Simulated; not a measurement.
## Molecular dynamics of C$_{2}$H$_{8}$ClGa

Input file:

```yaml
crystal:
  periodic: [false, false, false]
  atoms:
    - { symbol: Ga, position_ang: [0.014475, 0.148434, -0.159312] }
    - { symbol: H, position_ang: [0.008305, -0.025702, 1.521473] }
    - { symbol: C, position_ang: [1.805122, -0.041689, -0.922288] }
    - { symbol: H, position_ang: [2.016827, -1.099951, -1.142259] }
    - { symbol: H, position_ang: [1.881033, 0.522758, -1.864177] }
    - { symbol: H, position_ang: [2.570851, 0.329232, -0.227066] }
    - { symbol: C, position_ang: [-1.786991, -0.011655, -0.906217] }
    - { symbol: H, position_ang: [-2.180377, -1.026483, -0.739234] }
    - { symbol: H, position_ang: [-2.462914, 0.701628, -0.412782] }
    - { symbol: H, position_ang: [-1.791796, 0.188434, -1.987993] }
    - { symbol: Cl, position_ang: [0.056003, 2.523458, 0.951484] }
    - { symbol: H, position_ang: [0.029963, 1.184135, 1.535869] }
basis:
  gaussian: { orbitals: def2-SVP }
hamiltonian:
  xc: pbe0
  dispersion: d4
md:
  timestep: 0.5
  n_steps: 200
  ensemble: nve
  temperature: 100.0
  initial_velocities: maxwell_boltzmann
  seed: 10072
```

Command:

```bash
$ dft run input.yaml --threads 4 --pin off --max-ram 5120MiB --backend cpu --events-out ev --progress --plain --runs-dir out
```

It starts at the highest image of a converged band, a first-order saddle point between two minima.

Output, in part (one step line in 3, the closing report, with atoms numbered from 0):

```
md step     0: t =     0.00 fs  T =   100.0 K  F+E_penalty+E_count = -67079.44484715 eV  E_kin = 0.129260 eV  conserved = -67079.31558715 eV  (25 SCF iters)
md step     3: t =     1.50 fs  T =    87.5 K  F+E_penalty+E_count = -67079.42844704 eV  E_kin = 0.113077 eV  conserved = -67079.31537054 eV  (23 SCF iters)
md step     6: t =     3.00 fs  T =    70.2 K  F+E_penalty+E_count = -67079.40590359 eV  E_kin = 0.090716 eV  conserved = -67079.31518785 eV  (24 SCF iters)
md step     9: t =     4.50 fs  T =    64.9 K  F+E_penalty+E_count = -67079.39922304 eV  E_kin = 0.083857 eV  conserved = -67079.31536591 eV  (23 SCF iters)
md step    12: t =     6.00 fs  T =    57.3 K  F+E_penalty+E_count = -67079.38951463 eV  E_kin = 0.074109 eV  conserved = -67079.31540567 eV  (23 SCF iters)
md step    15: t =     7.50 fs  T =    45.2 K  F+E_penalty+E_count = -67079.37353470 eV  E_kin = 0.058387 eV  conserved = -67079.31514723 eV  (23 SCF iters)
md step    18: t =     9.00 fs  T =    50.1 K  F+E_penalty+E_count = -67079.37996187 eV  E_kin = 0.064743 eV  conserved = -67079.31521851 eV  (23 SCF iters)
md step    21: t =    10.50 fs  T =    65.3 K  F+E_penalty+E_count = -67079.39997253 eV  E_kin = 0.084466 eV  conserved = -67079.31550627 eV  (27 SCF iters)
md step    24: t =    12.00 fs  T =    66.0 K  F+E_penalty+E_count = -67079.40064156 eV  E_kin = 0.085260 eV  conserved = -67079.31538143 eV  (24 SCF iters)
md step    27: t =    13.50 fs  T =    61.1 K  F+E_penalty+E_count = -67079.39415386 eV  E_kin = 0.078934 eV  conserved = -67079.31521997 eV  (24 SCF iters)
md step    30: t =    15.00 fs  T =    64.7 K  F+E_penalty+E_count = -67079.39906685 eV  E_kin = 0.083688 eV  conserved = -67079.31537898 eV  (24 SCF iters)
md step    33: t =    16.50 fs  T =    63.9 K  F+E_penalty+E_count = -67079.39808907 eV  E_kin = 0.082634 eV  conserved = -67079.31545535 eV  (23 SCF iters)
md step    36: t =    18.00 fs  T =    52.8 K  F+E_penalty+E_count = -67079.38351679 eV  E_kin = 0.068293 eV  conserved = -67079.31522403 eV  (23 SCF iters)
md step    39: t =    19.50 fs  T =    51.6 K  F+E_penalty+E_count = -67079.38190691 eV  E_kin = 0.066714 eV  conserved = -67079.31519270 eV  (23 SCF iters)
md step    42: t =    21.00 fs  T =    62.6 K  F+E_penalty+E_count = -67079.39640620 eV  E_kin = 0.080962 eV  conserved = -67079.31544444 eV  (24 SCF iters)
md step    45: t =    22.50 fs  T =    65.0 K  F+E_penalty+E_count = -67079.39934285 eV  E_kin = 0.083964 eV  conserved = -67079.31537876 eV  (26 SCF iters)
md step    48: t =    24.00 fs  T =    63.0 K  F+E_penalty+E_count = -67079.39662769 eV  E_kin = 0.081405 eV  conserved = -67079.31522317 eV  (24 SCF iters)
md step    51: t =    25.50 fs  T =    69.7 K  F+E_penalty+E_count = -67079.40541524 eV  E_kin = 0.090054 eV  conserved = -67079.31536138 eV  (24 SCF iters)
md step    54: t =    27.00 fs  T =    73.2 K  F+E_penalty+E_count = -67079.41005033 eV  E_kin = 0.094578 eV  conserved = -67079.31547278 eV  (23 SCF iters)
md step    57: t =    28.50 fs  T =    64.1 K  F+E_penalty+E_count = -67079.39813132 eV  E_kin = 0.082846 eV  conserved = -67079.31528487 eV  (23 SCF iters)
md step    60: t =    30.00 fs  T =    59.0 K  F+E_penalty+E_count = -67079.39142420 eV  E_kin = 0.076223 eV  conserved = -67079.31520160 eV  (24 SCF iters)
md step    63: t =    31.50 fs  T =    64.7 K  F+E_penalty+E_count = -67079.39905941 eV  E_kin = 0.083653 eV  conserved = -67079.31540683 eV  (23 SCF iters)
md step    66: t =    33.00 fs  T =    64.8 K  F+E_penalty+E_count = -67079.39908116 eV  E_kin = 0.083717 eV  conserved = -67079.31536447 eV  (23 SCF iters)
md step    69: t =    34.50 fs  T =    61.6 K  F+E_penalty+E_count = -67079.39489721 eV  E_kin = 0.079674 eV  conserved = -67079.31522350 eV  (24 SCF iters)
md step    72: t =    36.00 fs  T =    67.1 K  F+E_penalty+E_count = -67079.40206424 eV  E_kin = 0.086736 eV  conserved = -67079.31532792 eV  (23 SCF iters)
md step    75: t =    37.50 fs  T =    72.5 K  F+E_penalty+E_count = -67079.40919801 eV  E_kin = 0.093769 eV  conserved = -67079.31542904 eV  (24 SCF iters)
md step    78: t =    39.00 fs  T =    69.2 K  F+E_penalty+E_count = -67079.40481791 eV  E_kin = 0.089508 eV  conserved = -67079.31531011 eV  (23 SCF iters)
md step    81: t =    40.50 fs  T =    67.7 K  F+E_penalty+E_count = -67079.40276172 eV  E_kin = 0.087522 eV  conserved = -67079.31523937 eV  (23 SCF iters)
md step    84: t =    42.00 fs  T =    73.4 K  F+E_penalty+E_count = -67079.41030547 eV  E_kin = 0.094904 eV  conserved = -67079.31540148 eV  (23 SCF iters)
md step    87: t =    43.50 fs  T =    72.9 K  F+E_penalty+E_count = -67079.40966283 eV  E_kin = 0.094269 eV  conserved = -67079.31539428 eV  (23 SCF iters)
md step    90: t =    45.00 fs  T =    66.1 K  F+E_penalty+E_count = -67079.40076319 eV  E_kin = 0.085497 eV  conserved = -67079.31526581 eV  (23 SCF iters)
md step    93: t =    46.50 fs  T =    64.1 K  F+E_penalty+E_count = -67079.39812196 eV  E_kin = 0.082818 eV  conserved = -67079.31530424 eV  (27 SCF iters)
md step    96: t =    48.00 fs  T =    64.0 K  F+E_penalty+E_count = -67079.39812296 eV  E_kin = 0.082744 eV  conserved = -67079.31537869 eV  (23 SCF iters)
md step    99: t =    49.50 fs  T =    59.4 K  F+E_penalty+E_count = -67079.39212271 eV  E_kin = 0.076806 eV  conserved = -67079.31531683 eV  (23 SCF iters)
md step   102: t =    51.00 fs  T =    56.2 K  F+E_penalty+E_count = -67079.38787528 eV  E_kin = 0.072650 eV  conserved = -67079.31522569 eV  (23 SCF iters)
md step   105: t =    52.50 fs  T =    62.1 K  F+E_penalty+E_count = -67079.39557437 eV  E_kin = 0.080258 eV  conserved = -67079.31531640 eV  (23 SCF iters)
md step   108: t =    54.00 fs  T =    69.7 K  F+E_penalty+E_count = -67079.40546364 eV  E_kin = 0.090094 eV  conserved = -67079.31536938 eV  (23 SCF iters)
md step   111: t =    55.50 fs  T =    73.7 K  F+E_penalty+E_count = -67079.41062507 eV  E_kin = 0.095307 eV  conserved = -67079.31531768 eV  (22 SCF iters)
md step   114: t =    57.00 fs  T =    77.8 K  F+E_penalty+E_count = -67079.41587083 eV  E_kin = 0.100536 eV  conserved = -67079.31533479 eV  (23 SCF iters)
md step   117: t =    58.50 fs  T =    80.7 K  F+E_penalty+E_count = -67079.41969837 eV  E_kin = 0.104333 eV  conserved = -67079.31536557 eV  (26 SCF iters)
md step   120: t =    60.00 fs  T =    79.7 K  F+E_penalty+E_count = -67079.41838381 eV  E_kin = 0.103040 eV  conserved = -67079.31534389 eV  (23 SCF iters)
md step   123: t =    61.50 fs  T =    77.0 K  F+E_penalty+E_count = -67079.41486470 eV  E_kin = 0.099584 eV  conserved = -67079.31528064 eV  (24 SCF iters)
md step   126: t =    63.00 fs  T =    78.4 K  F+E_penalty+E_count = -67079.41663647 eV  E_kin = 0.101351 eV  conserved = -67079.31528517 eV  (23 SCF iters)
md step   129: t =    64.50 fs  T =    83.9 K  F+E_penalty+E_count = -67079.42378000 eV  E_kin = 0.108463 eV  conserved = -67079.31531718 eV  (23 SCF iters)
md step   132: t =    66.00 fs  T =    90.8 K  F+E_penalty+E_count = -67079.43271097 eV  E_kin = 0.117385 eV  conserved = -67079.31532615 eV  (23 SCF iters)
md step   135: t =    67.50 fs  T =    97.8 K  F+E_penalty+E_count = -67079.44171344 eV  E_kin = 0.126366 eV  conserved = -67079.31534772 eV  (23 SCF iters)
md step   138: t =    69.00 fs  T =   102.8 K  F+E_penalty+E_count = -67079.44819339 eV  E_kin = 0.132840 eV  conserved = -67079.31535311 eV  (23 SCF iters)
md step   141: t =    70.50 fs  T =   104.5 K  F+E_penalty+E_count = -67079.45051295 eV  E_kin = 0.135136 eV  conserved = -67079.31537661 eV  (23 SCF iters)
md step   144: t =    72.00 fs  T =   100.9 K  F+E_penalty+E_count = -67079.44581590 eV  E_kin = 0.130448 eV  conserved = -67079.31536759 eV  (23 SCF iters)
md step   147: t =    73.50 fs  T =    93.2 K  F+E_penalty+E_count = -67079.43575866 eV  E_kin = 0.120457 eV  conserved = -67079.31530152 eV  (23 SCF iters)
md step   150: t =    75.00 fs  T =    88.1 K  F+E_penalty+E_count = -67079.42908196 eV  E_kin = 0.113827 eV  conserved = -67079.31525539 eV  (24 SCF iters)
md step   153: t =    76.50 fs  T =    90.1 K  F+E_penalty+E_count = -67079.43171096 eV  E_kin = 0.116418 eV  conserved = -67079.31529295 eV  (24 SCF iters)
md step   156: t =    78.00 fs  T =    95.7 K  F+E_penalty+E_count = -67079.43904822 eV  E_kin = 0.123714 eV  conserved = -67079.31533426 eV  (24 SCF iters)
md step   159: t =    79.50 fs  T =   101.1 K  F+E_penalty+E_count = -67079.44600039 eV  E_kin = 0.130702 eV  conserved = -67079.31529879 eV  (24 SCF iters)
md step   162: t =    81.00 fs  T =   108.5 K  F+E_penalty+E_count = -67079.45559315 eV  E_kin = 0.140267 eV  conserved = -67079.31532626 eV  (23 SCF iters)
md step   165: t =    82.50 fs  T =   115.0 K  F+E_penalty+E_count = -67079.46402022 eV  E_kin = 0.148610 eV  conserved = -67079.31541022 eV  (23 SCF iters)
md step   168: t =    84.00 fs  T =   113.2 K  F+E_penalty+E_count = -67079.46168264 eV  E_kin = 0.146308 eV  conserved = -67079.31537428 eV  (23 SCF iters)
md step   171: t =    85.50 fs  T =   106.7 K  F+E_penalty+E_count = -67079.45313530 eV  E_kin = 0.137866 eV  conserved = -67079.31526921 eV  (23 SCF iters)
md step   174: t =    87.00 fs  T =   104.9 K  F+E_penalty+E_count = -67079.45090920 eV  E_kin = 0.135617 eV  conserved = -67079.31529191 eV  (24 SCF iters)
md step   177: t =    88.50 fs  T =   106.5 K  F+E_penalty+E_count = -67079.45300862 eV  E_kin = 0.137667 eV  conserved = -67079.31534155 eV  (24 SCF iters)
md step   180: t =    90.00 fs  T =   107.6 K  F+E_penalty+E_count = -67079.45433474 eV  E_kin = 0.139070 eV  conserved = -67079.31526445 eV  (24 SCF iters)
md step   183: t =    91.50 fs  T =   114.3 K  F+E_penalty+E_count = -67079.46295273 eV  E_kin = 0.147686 eV  conserved = -67079.31526639 eV  (24 SCF iters)
md step   186: t =    93.00 fs  T =   125.6 K  F+E_penalty+E_count = -67079.47770819 eV  E_kin = 0.162301 eV  conserved = -67079.31540674 eV  (27 SCF iters)
md step   189: t =    94.50 fs  T =   128.9 K  F+E_penalty+E_count = -67079.48206946 eV  E_kin = 0.166655 eV  conserved = -67079.31541435 eV  (23 SCF iters)
md step   192: t =    96.00 fs  T =   123.6 K  F+E_penalty+E_count = -67079.47499506 eV  E_kin = 0.159710 eV  conserved = -67079.31528545 eV  (24 SCF iters)
md step   195: t =    97.50 fs  T =   120.3 K  F+E_penalty+E_count = -67079.47076420 eV  E_kin = 0.155442 eV  conserved = -67079.31532226 eV  (23 SCF iters)
md step   198: t =    99.00 fs  T =   116.4 K  F+E_penalty+E_count = -67079.46583215 eV  E_kin = 0.150439 eV  conserved = -67079.31539292 eV  (23 SCF iters)
md step   200: t =   100.00 fs  T =   110.1 K  F+E_penalty+E_count = -67079.45763838 eV  E_kin = 0.142320 eV  conserved = -67079.31531807 eV  (27 SCF iters)
Total energy: -67079.45766836 eV, -2465.1246012226 hartree
Atom 0 at     0.020159    -0.000888    -0.134756 Å, force     0.184622     0.122095     0.022873 eV/Å
Atom 1 at     0.089923    -0.159646     1.447606 Å, force    -0.076620     0.037437     0.146740 eV/Å
Atom 2 at     1.723305    -0.045818    -1.082830 Å, force     0.442943    -0.110233    -0.122186 eV/Å
Atom 3 at     1.601992    -0.568221    -2.043224 Å, force     0.049234    -0.127240    -0.021457 eV/Å
Atom 4 at     2.083420     0.958925    -1.339337 Å, force    -0.095358     0.255903     0.028685 eV/Å
Atom 5 at     2.541807    -0.516750    -0.509567 Å, force    -0.193397    -0.061475    -0.061709 eV/Å
Atom 6 at    -1.694992     0.005617    -1.045503 Å, force    -0.971431    -0.158813    -0.031598 eV/Å
Atom 7 at    -2.203742    -0.971754    -0.855810 Å, force     0.306188     0.269550    -0.296590 eV/Å
Atom 8 at    -2.414716     0.741175    -0.632515 Å, force     0.322683     0.009515    -0.017810 eV/Å
Atom 9 at    -1.625546     0.189806    -2.137087 Å, force     0.038536    -0.195045     0.306797 eV/Å
Atom 10 at     0.035954     2.797539     1.037049 Å, force     0.055097    -0.114436    -0.009839 eV/Å
Atom 11 at     0.189342     1.633416     1.618676 Å, force    -0.062498     0.072742     0.056093 eV/Å
Dipole moment:    -0.006928    -0.149554    -0.036031 e Å
```

The run went to its last step. The conserved energy stayed within 0.04 meV per atom of its start (net change 0.022 meV per atom), so the integration is sound. A run of 0.1 ps of so small a system gives no equilibrium averages. The orbitals stay closed-shell, which can raise the energy where a bond breaks towards radicals; this wasn't checked here.

Between its relaxed ends the band would form Ga1–Cl11, H2–H12 and break Ga1–H2, Cl11–H12. These pairs go: Ga1–Cl11 2.62 → 3.03 Å, H2–H12 1.21 → 1.80 Å, Ga1–H2 1.69 → 1.59 Å, Cl11–H12 1.46 → 1.31 Å. In the last frame they stand as before the step (other bonds may differ from the relaxed reactants and products). It ends as C2H7Ga + ClH. Pairs count as bonded within 1.25 times the sum of covalent radii (0.12 Å more for H–H).

Last frame:

```xyz
12
Properties=species:S:1:pos:R:3
Ga 0.020 -0.001 -0.135
H 0.090 -0.160 1.448
C 1.723 -0.046 -1.083
H 1.602 -0.568 -2.043
H 2.083 0.959 -1.339
H 2.542 -0.517 -0.510
C -1.695 0.006 -1.046
H -2.204 -0.972 -0.856
H -2.415 0.741 -0.632
H -1.625 0.190 -2.137
Cl 0.036 2.797 1.037
H 0.189 1.633 1.619
```

Run time: 6.1 min on 4 threads of Arm Neoverse V1 (shared host), peak memory 0.3 GiB.
